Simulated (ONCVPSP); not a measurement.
# zirconium ONCV: all-electron and pseudo phase curves

ONCVPSP 4.0.1 input, shortened (lines: element, Z, core and valence counts, functional; n l f; lmax; l rc ep ncon nbas qcut; lloc lpopt rc5 dvloc0; l nproj debl; icmod fcfact rcfact), PBE, scalar-relativistic:

```
  Zr 40.00    6    4        4      upf
    1    0    2.00
    2    0    2.00
    2    1    6.00
    3    0    2.00
    3    1    6.00
    3    2   10.00
    4    0    2.00
    4    1    6.00
    4    2    2.00
    5    0    2.00
    3
    0    2.15    0.00    5    9    5.20
    1    1.60    0.00    4    8    6.70
    2    1.90    0.00    4    8    6.00
    3    2.15    0.38    3    6    5.00
    4    5    1.30    0.00
    0    3    2.70
    1    1    0.70
    2    2    1.90
    3    3    2.10
    2    0.40    0.75
```

The phase is arctan(r·R′/R) of the radial function R(r), unwrapped; energies in Ha, scanned from -4 to 5 Ha. A pole is an energy at which the radial function vanishes at the test radius. The pseudo phase is shifted by a multiple of π to meet the all-electron one at the reference energy, and phase errors are pseudo minus all-electron; the curves can meet again beyond the range given. Levels narrower than the energy grid can be missing from the lists of poles.

Q: For each channel, where are the poles, and over which energies does the pseudopotential scatter like the atom?

A:

```csv
channel,radius (bohr),reference energy (Ha),"poles, all-electron","poles, pseudo",unbroken range about the reference energy with phases within 0.05 rad,phase error 1 Ha above the reference energy (rad)
s,2.19,-0.16,"-1.85, 3.22","-1.85, 3.22",the whole range,+0.000
p,1.62,-1.19,0.25,0.19,below 1.5,-0.004
d,1.93,-0.13,1.07,1.07,the whole range,-0.000
f,2.19,0.38,2.13,2.13,the whole range,-0.000
```

Phases in the s channel:

```tsv
E (Ha)	all-electron	pseudo
-3.98	1.335	1.335
-3.74	1.319	1.319
-3.50	1.300	1.300
-3.26	1.274	1.274
-3.02	1.237	1.237
-2.78	1.177	1.177
-2.54	1.050	1.051
-2.30	0.551	0.551
-2.06	-1.195	-1.195
-1.82	-1.593	-1.593
-1.58	-1.718	-1.718
-1.34	-1.795	-1.795
-1.10	-1.862	-1.862
-0.86	-1.935	-1.935
-0.62	-2.027	-2.027
-0.38	-2.159	-2.159
-0.14	-2.372	-2.372
0.10	-2.739	-2.739
0.34	-3.290	-3.290
0.58	-3.801	-3.801
0.82	-4.116	-4.116
1.06	-4.297	-4.297
1.30	-4.410	-4.410
1.54	-4.486	-4.486
1.78	-4.542	-4.542
2.02	-4.584	-4.584
2.26	-4.618	-4.618
2.50	-4.646	-4.646
2.74	-4.670	-4.670
2.98	-4.692	-4.692
3.22	-4.713	-4.713
3.46	-4.732	-4.732
3.70	-4.751	-4.752
3.94	-4.771	-4.771
4.18	-4.792	-4.792
4.42	-4.815	-4.816
4.66	-4.842	-4.843
4.90	-4.875	-4.875
```

Cost: the ONCVPSP run behind this took 6.3 s of wall time on one thread (processor not recorded).
